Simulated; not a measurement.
Pu V, 90 electrons, occupied as [Hg] 5f4 6p5.5 6f0.5 (fractional occupations, a model configuration). All-electron calculation, Dirac Kohn-Sham, PBE, spin-unpolarised, spherical densities, point nucleus; open shells fill j = l - 1/2 first. Program: a radial shooting solver on a logarithmic mesh with Libxc functionals.

Normalised radial functions P(r) = r R(r) (large component), r in bohr:

```
   r/bohr * 5f5/2, o 6d3/2 (the largest magnitude, 0.979, reaches the edge; | marks zero, & curves that meet)
0.0007345                             &
 0.001187                             &
 0.001918                             &
   0.0031                             &
  0.00501                             &
 0.008032                             &
  0.01298                             &
  0.02098                             *o
   0.0339                             * o
  0.05479                             |*  o
  0.08854                             |   *o
   0.1431                             o         *
   0.2312                      o      |             *
   0.3737                            o|   *
   0.6039            *                |          o
    0.976  *                          |o
    1.565          &                  |
    2.529           o           *     |
    4.086                        o   *|
    6.604                             &
    10.67                             &
```

5f5/2: eigenvalue -46.270 eV, 1 radial node at r = 0.415 bohr, <r> = 1.21 bohr, 90 % of the charge inside 1.88 bohr. 6d3/2 (empty): eigenvalue -36.120 eV, 3 radial nodes at r = 0.147, 0.392, 0.990 bohr, <r> = 2.20 bohr, 90 % of the charge inside 3.18 bohr.

Time and hardware: the run behind this needed 0.24 s of wall time on one thread of Arm Neoverse V2. The host was shared with other jobs, which can slow a run.
